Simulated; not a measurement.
Reaction (formal hydrolysis of a B–C bond): `CC(F)[BH][AlH2]` + H₂O → `O[BH][AlH2]` + `CCF`

Isolated molecules relaxed with PBE0-D4/def2-TZVP; ΔE leaves out vibrations. CBS: MP2 limit from def2 TZ/QZ plus the TZ coupled-cluster correction, frozen cores. This one scheme is used for every species. Functionals use def2-TZVPP. HSE06 is defined as in plane-wave codes. One conformer a species, not always the lowest. Close contacts that the SMILES don't draw, and that count in the energies: Al···F 2.07 Å in `CC(F)[BH][AlH2]`.

CCSD(T)/CBS gives -1.10 eV.

Another level gave -1.21 eV. Which?
A. BHLYP/def2-TZVPP
B. RPA@PBE/def2-TZVPP
C. r2SCANh/def2-TZVPP
D. HSE06-D4/def2-TZVPP

B. RPA@PBE/def2-TZVPP -1.21, r2SCANh -1.11, BHLYP -1.31, HSE06-D4 -1.16 eV.

Largest T1 diagnostic among the species: 0.014.

The D4 term adds +0.10 eV with B3LYP and +0.06 eV with PBE0; it sums over pairs of atoms, weighted by their polarisabilities, and B3LYP, whose exchange is more repulsive, gets the larger term. In def2-TZVPP, CCSD(T) changes the Hartree–Fock value by +0.26 eV (the triples alone add +0.04 eV) and MP2 changes it by +0.26 eV.

B3LYP here is the variant with VWN-RPA as its local correlation; programs differ in this.

CCSD(T)/CBS has its own doubt, a few kJ/mol and more with outer-core shells, so smaller differences from it don't rank the levels.

Wall-clock times of runs on species here (3 to 12 atoms): PBE0-D4/def2-TZVPP single point (4 runs), 0.2 to 3.6 s each; PBE0-D4/def2-TZVP vibrational analysis (4 runs), 0.8 s to 3.3 min each. They ran on 2 to 4 threads of AMD EPYC 7R13 or AMD EPYC 9R45 (where recorded). Some hosts were shared with other jobs. The program was a development build.
